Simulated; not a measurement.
`C=C[CH2][GaH][Cl]` → `C=[CH][GaH][Cl]` + `[CH2]` (triplet) at 600 K and 1 bar (formal loss of a carbene).

Program: an electronic-structure code. Geometries: PBE0-D4/def2-TZVP. ΔE: electronic, gas phase. CCSD(T)/CBS adds triple-zeta CCSD(T) − MP2 to the extrapolated MP2 energy (def2 sets, frozen cores). This one scheme is used for every species. Triplets are unrestricted, without spin–orbit coupling. For Ga outer-core shells are correlated without core-valence functions, which leaves a few kJ/mol of doubt a bond. Scalar relativity is left out up to krypton. One conformer a species, not always the lowest.

```json
{"species": "`C=C[CH2][GaH][Cl]`", "CCSD(T)/CBS energy (Eh)": "-2501.51881", "H − E (kJ/mol)": "268.5", "S (J/(mol·K))": "468.2"}
{"species": "`C=[CH][GaH][Cl]`", "CCSD(T)/CBS energy (Eh)": "-2462.25636", "H − E (kJ/mol)": "181.8", "S (J/(mol·K))": "408.2"}
{"species": "`[CH2]` (triplet)", "CCSD(T)/CBS energy (Eh)": "-39.09499", "H − E (kJ/mol)": "66.5", "S (J/(mol·K))": "220.8"}
```

H − E and S are ideal-gas, rigid-rotor, harmonic terms from PBE0-D4/def2-TZVP, for one conformer and one mirror image of each species, with the whole ground term of open shells counted as degenerate. 1 Eh = 2625.50 kJ/mol, R = 8.31446 J/(mol·K).

By hand: ΔE, ΔH, ΔS and ΔG.

ΔE = (-2462.25636) + (-39.09499) − (-2501.51881) = 0.16746 Eh = 439.7 kJ/mol. Δ(H − E) = 181.8 + 66.5 − 268.5 = -20.2, so ΔH = 419.5 kJ/mol. ΔS = 408.2 + 220.8 − 468.2 = 160.8 J/(mol·K). ΔG = 419.5 − 600 × (160.8)/1000 = 323.0 kJ/mol.

By hand: the equilibrium constant, and the temperature at which ΔG would vanish if ΔH and ΔS stayed fixed.

log₁₀ K = −ΔG/(RT ln 10) = -28.1. ΔG = 0 at ΔH/ΔS = 2609 K, far beyond where these terms or the molecules hold.

The number of gas molecules changes by +1, which sets the sign of ΔS. A doubt of 5 kJ/mol in ΔE shifts log₁₀ K by 0.4 here. Other conformers and mirror images would add mixing entropy, several J/(mol·K) or more a flexible species. Modes under 60 cm⁻¹, often nearly free rotors, make the harmonic entropy too high. A triplet takes part, so the spin changes. These are equilibria of isolated gas molecules and say nothing of rates. Largest T1 diagnostic: 0.012 (customary marks: 0.02 for closed shells, 0.045 for open ones).

Wall-clock times of runs on species here (3 to 11 atoms): PBE0-D4/def2-TZVP relaxation (3 runs), 2.4 to 67 s each; PBE0-D4/def2-TZVP vibrational analysis (3 runs), 1.9 s to 4.6 min each. They ran on 2 to 4 threads of AMD EPYC 7R13 or Arm Neoverse V1 (where recorded). Some hosts were shared, so the times are rough. The program was a development build.
